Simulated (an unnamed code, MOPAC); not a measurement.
Potential energy curve for OBe, triplet (an excited spin state: the ground state is a singlet).

Computed with: PM7, unrestricted, heats of formation (MOPAC); ROHF/cc-pVDZ (unnamed code); ROCCSD(T) = CCSD(T) on ROHF/cc-pVDZ, frozen core in the unnamed code; UCCSDT(Q) = CCSDT(Q) on UHF/cc-pVDZ, frozen core in the unnamed code; PM3, unrestricted, heats of formation (MOPAC).

Energies are in kcal/mol, each relative to the lowest point of its own curve between 1.25 and 1.84 Å, where full CI is lowest.

| R / Å | PM7 | ROHF | ROCCSD(T) | UCCSDT(Q) | PM3 |
|---|---|---|---|---|---|
| 1.16 | 81.7 | 60.1 | 64.6 | 64.8 | 49.9 |
| 1.25 | 37.9 | ___ | 28.8 | 28.9 | ___ |
| 1.34 | 13.2 | 7.8 | 9.8 | 9.9 | 6.2 |
| 1.41 | 3.6 | ___ | 2.6 | 2.7 | ___ |
| 1.48 | 0.0 | 0.0 | 0.0 | 0.0 | 0.0 |
| 1.54 | ___ | 1.1 | 0.3 | 0.3 | 1.9 |
| 1.60 | 3.4 | 4.0 | 2.4 | 2.3 | 5.7 |
| 1.62 | 4.7 | 5.2 | 3.4 | 3.2 | ___ |
| 1.68 | 9.8 | 9.6 | 7.0 | 6.8 | 12.6 |
| 1.76 | 18.2 | 16.7 | 13.0 | 12.7 | 20.9 |
| 1.84 | 27.7 | 24.6 | 19.7 | 19.4 | 29.7 |
| 1.93 | 38.6 | 34.0 | 27.7 | 27.2 | 39.4 |
| 2.03 | 50.4 | 44.6 | 36.5 | 35.8 | 49.3 |
| 2.20 | 67.4 | 62.1 | 49.7 | 48.9 | 63.3 |
| 2.37 | 79.0 | 65.7 | 59.1 | 58.5 | 74.2 |
| 2.57 | 86.5 | — | 64.7 | 64.5 | 85.2 |
| 2.86 | 91.1 | — | 66.9 | 67.2 | 97.4 |
| 3.17 | 92.8 | — | 67.2 | 67.6 | 102.5 |

Problem. Fill in the missing entries.

Solution. 
- 1.25, ROHF: 25.5
- 1.25, PM3: 21.7
- 1.41, ROHF: 1.7
- 1.41, PM3: 0.9
- 1.54, PM7: 0.5
- 1.62, PM3: 7.2

Dashes: no converged value, or the column stops at the first point that the program doubted or that broke a chosen test of continuity, which isn't proof of a fault.

The scan ran from 1.16 to 5.49 Å; beyond the distances shown full CI changes its symmetry label. The T1 diagnostic of CCSD on the restricted reference of ROCCSD(T) exceeds 0.045 at 2.03 to 2.57 Å. The unrestricted determinant behind UCCSDT(Q) is spin-contaminated at 2.20 to 3.17 Å (<S²> up to 2.3, against 2.00 for a pure triplet).
